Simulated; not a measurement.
Molecule: CsLi (charge 0, singlet). 
Structure (B3LYP-D3(BJ)/def2-TZVP minimum search):
```xyz
2

Li     0.0000     0.0000    -3.5534
Cs     0.0000     0.0000     0.1938
```

Basis-set convergence of Hartree-Fock and CCSD correlation energies (hartree) with the program. Correlated levels leave the core frozen unless marked. Spin-orbit coupling is left out. Frozen are the shells of the preceding noble gas and the d and f shells that filled before the atom's block. The outer core of K, Ca and their heavier congeners is not correlated, a term that matters for these elements. Past Kr the def2 sets carry scalar-relativistic core potentials.

The restricted Hartree-Fock reference is unstable towards breaking spin symmetry (checked in the largest basis), which strains HF and MP2. The T1 diagnostic of CCSD in the largest basis is 0.036, which is high, but only two electrons are correlated, so CCSD equals full CI within each basis and the frozen core.

```tsv
basis	functions	E(HF)	E(corr, CCSD)
def2-SVPD	39	-27.27799	-0.02568
def2-TZVPPD	61	-27.28652	-0.02740
def2-QZVPPD	97	-27.28688	-0.02848
```

Extrapolating the two largest sets (X = 3 and 4) as X^-3: E(corr) = (64·(-0.02848) - 27·(-0.02740))/37 = -0.0293 Eh, an estimate of the basis-set limit. The largest set recovers 97.3 % of it, the smallest 87.8 %.
